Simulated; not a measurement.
Results of a calculation; reference values are marked as such.
Species: Fl. Configuration: [Rn] 5f14 6d10 7s2 7p2 (a chosen configuration; the ground configuration is not known). Level of theory: Dirac Kohn-Sham, PW91, spin-unpolarised, spherical densities, finite nucleus; open shells fill j = l - 1/2 first; Fermi nuclear charge, rms radius 6.1 fm (estimated from 0.836 A^(1/3) + 0.57 fm) (a radial shooting solver on a logarithmic mesh with Libxc functionals).

Unscreened Slater integrals over Kohn-Sham orbitals (eV). Large and small components are both included. Empty in this configuration: 7p3/2.

\begin{tabular}{lr}
integral & value \\ \hline
F0(7p1/2,7p1/2) & 8.7542 \\
F0(7p1/2,6d5/2) & 10.529 \\
G3(7p1/2,6d5/2) & 2.3201 \\
F0(7p1/2,7s1/2) & 9.7082 \\
G1(7p1/2,7s1/2) & 6.2727 \\
F0(7p1/2,6d3/2) & 10.681 \\
G1(7p1/2,6d3/2) & 2.7428 \\
F0(7p1/2,7p3/2) & 6.6213 \\
G2(7p1/2,7p3/2) & 2.6283 \\
F0(6d5/2,6d5/2) & 15.223 \\
F2(6d5/2,6d5/2) & 8.0548 \\
F4(6d5/2,6d5/2) & 5.3944 \\
F0(6d5/2,7s1/2) & 12.496 \\
G2(6d5/2,7s1/2) & 4.4965 \\
F0(6d5/2,6d3/2) & 15.787 \\
F2(6d5/2,6d3/2) & 8.3401 \\
G2(6d5/2,6d3/2) & 8.2849 \\
G4(6d5/2,6d3/2) & 5.5644 \\
F0(6d5/2,7p3/2) & 7.2159 \\
F2(6d5/2,7p3/2) & 1.9334 \\
G1(6d5/2,7p3/2) & 0.79540 \\
G3(6d5/2,7p3/2) & 0.61496 \\
F0(7s1/2,7s1/2) & 11.094 \\
F0(7s1/2,6d3/2) & 12.760 \\
G2(7s1/2,6d3/2) & 3.9329 \\
F0(7s1/2,7p3/2) & 6.9762 \\
G1(7s1/2,7p3/2) & 2.3669 \\
F0(6d3/2,6d3/2) & 16.427 \\
F2(6d3/2,6d3/2) & 8.7395 \\
F0(6d3/2,7p3/2) & 7.2607 \\
F2(6d3/2,7p3/2) & 1.7670 \\
G1(6d3/2,7p3/2) & 0.56850 \\
G3(6d3/2,7p3/2) & 0.47372 \\
F0(7p3/2,7p3/2) & 5.5741 \\
F2(7p3/2,7p3/2) & 2.8347 \\
\end{tabular}

Run time: the calculation behind this took 0.31 s on one thread (processor not recorded).
